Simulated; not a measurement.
Program: an electronic-structure code. Geometries: PBE0-D4/def2-TZVP. ΔE: electronic, gas phase. CCSD(T)/CBS is the MP2 limit (def2-TZVPP, def2-QZVPP) plus CCSD(T) − MP2 in def2-TZVPP, frozen cores. Functionals use def2-TZVPP. Elements past krypton have def2 core potentials. For Ge, Sn outer-core shells are correlated without core-valence functions, which leaves a few kJ/mol of doubt a bond. Scalar relativity is left out up to krypton. Each species was taken in one conformer, which may not be the lowest.

`Cl[SiH2][O][GeH2][Cl]` + `C[CH2][SnH3]` → `C[CH2][GeH2][Cl]` + `Cl[SiH2][O][SnH3]`  (redistribution)

(1) Is it downhill or uphill in electronic energy at CCSD(T)/CBS, and by how much? (Best estimate.)

(2) What do these levels give: ωB97X-V, ωB97M-V, PBE0, MP2/def2-TZVPP, SCS-MP2/def2-QZVPP, HF/CBS(def2)? (An estimate is asked.)

Largest T1 diagnostic among the species: 0.012.

## Answers

(1) The calculation gave: Downhill: ΔE = -0.13 eV.

(2) The calculation gave: ωB97X-V -0.11, ωB97M-V -0.10, PBE0 -0.10, MP2/def2-TZVPP -0.05, SCS-MP2/def2-QZVPP -0.10, HF/CBS(def2) -0.10 eV.

In def2-TZVPP, CCSD(T) changes the Hartree–Fock value by +0.04 eV (the triples alone add +0.00 eV) and MP2 changes it by +0.04 eV.

Wall times of runs on species here (9 to 11 atoms): PBE0-D4/def2-TZVPP single point (4 runs), 1.6 to 6 s each; CCSD(T)/def2-TZVPP single point (4 runs), 73 s to 5.3 min each. They ran on 4 threads of Arm Neoverse N1 or Arm Neoverse V2 (where recorded). Some hosts were shared with other jobs. The program was a development build.
